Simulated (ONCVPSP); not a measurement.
**Logarithmic derivatives: praseodymium (Pr), ONCV**

- Element: praseodymium (Pr)
- Generator: ONCVPSP 4.0.1
- Type: optimised norm-conserving Vanderbilt (ONCV)
- Functional: LDA (Perdew-Zunger)
- Relativity: non-relativistic
- Frozen core: [Kr] 4d10 4f2
- Valence charge: 11
- Reference configuration: 5s2 5p6 5d1 6s1 (charge +1)
- Partial waves: 5s+6s: rc 2.85 bohr, ncon 3, nbas 8, qcut 5.3 1/bohr, 2 projectors; 5p: rc 2.80 bohr, ncon 4, nbas 8, qcut 4.2 1/bohr, 1 projector; 5d: rc 3.45 bohr, ncon 3, nbas 7, qcut 4.2 1/bohr, 1 projector; f scattering state at 0.27 Ha: rc 2.75 bohr, ncon 4, nbas 9, qcut 4 1/bohr, 2 projectors, debl 2.5 Ha
- Local potential: polynomial inside 2.50 bohr (lpopt 5, dvloc0 6 Ha)
- Core correction: Teter function, fcfact 5.5, rcfact 1.05

The phase is arctan(r·R′/R) of the radial function R(r), unwrapped; energies in Ha, scanned from -3 to 5 Ha. A pole is an energy at which the radial function vanishes at the test radius. The pseudo phase is shifted by a multiple of π to meet the all-electron one at the reference energy, and phase errors are pseudo minus all-electron; the curves can meet again beyond the range given. Levels narrower than the energy grid can be missing from the lists of poles.

```csv
channel,radius (bohr),reference energy (Ha),"poles, all-electron","poles, pseudo",unbroken range about the reference energy with phases within 0.05 rad,phase error 1 Ha above the reference energy (rad)
s,2.90,-0.31,"-1.56, 1.50","-1.56, 1.50",below 3.1,+0.000
p,2.84,-1.09,"-0.94, 2.17","-0.94, 2.96",below -0.3,+0.110
d,3.51,-0.34,"-0.17, 1.69, 4.65","-0.17, 2.04",below 0.2,+0.341
f,2.79,0.27,"-0.56, 1.57, 4.88",1.54,above -0.3,-0.009
```

Phases in the f channel:

```csv
E (Ha),all-electron,pseudo
-2.98,1.400,-1.732
-2.54,1.383,-1.747
-2.10,1.361,-1.766
-1.66,1.328,-1.792
-1.22,1.274,-1.831
-0.78,1.117,-1.899
-0.34,-1.978,-2.043
0.10,-2.541,-2.550
0.54,-4.032,-4.044
0.98,-4.513,-4.525
1.42,-4.674,-4.683
1.86,-4.784,-4.789
2.30,-4.935,-4.937
2.74,-5.546,-5.546
3.18,-7.387,-7.384
3.62,-7.673,-7.665
4.06,-7.766,-7.753
4.50,-7.819,-7.798
4.94,-7.859,-7.828
```

Run time: the ONCVPSP run behind this took 3.4 s of wall time on one thread (processor not recorded).
